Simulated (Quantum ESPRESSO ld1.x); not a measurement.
Values are calculated unless marked as measured or tabulated.
Ce LVIII, configuration 1s1.

Level of theory: Dirac Kohn-Sham, relativistic LDA (MacDonald-Vosko exchange, VWN5 correlation), spin-unpolarised, spherical densities, point nucleus (ld1.x of Quantum ESPRESSO 7.5).

Energy parts (eV):
| part | energy |
|---|---|
| total | -47807 |
| kinetic | 52642 |
| electron-nucleus | -100668 |
| Hartree | 528 |
| exchange-correlation | -309 |

Orbitals (lengths in bohr, moments of r in powers of bohr):
\begin{tabular}{lrrr}
orbital & occ. & eigenvalue (eV) & <r^2> \\ \hline
1s1/2 & 1 & -47350.2 & 0.0008034 \\
2s1/2 & 0 & -11856.3 & 0.01116 \\
2p1/2 & 0 & -11823.7 & 0.007818 \\
2p3/2 & 0 & -11263.8 & 0.008801 \\
\end{tabular}

The highest occupied level is 1s1/2 at -47350 eV. Summed over all electrons, <r^2> = 0.0008034 bohr^2, which gives a Langevin (diamagnetic) susceptibility term of -0.000636 x 10^-6 cm^3/mol.

Cost: the calculation behind this took 0.54 s (wall time) on one thread (processor not recorded).
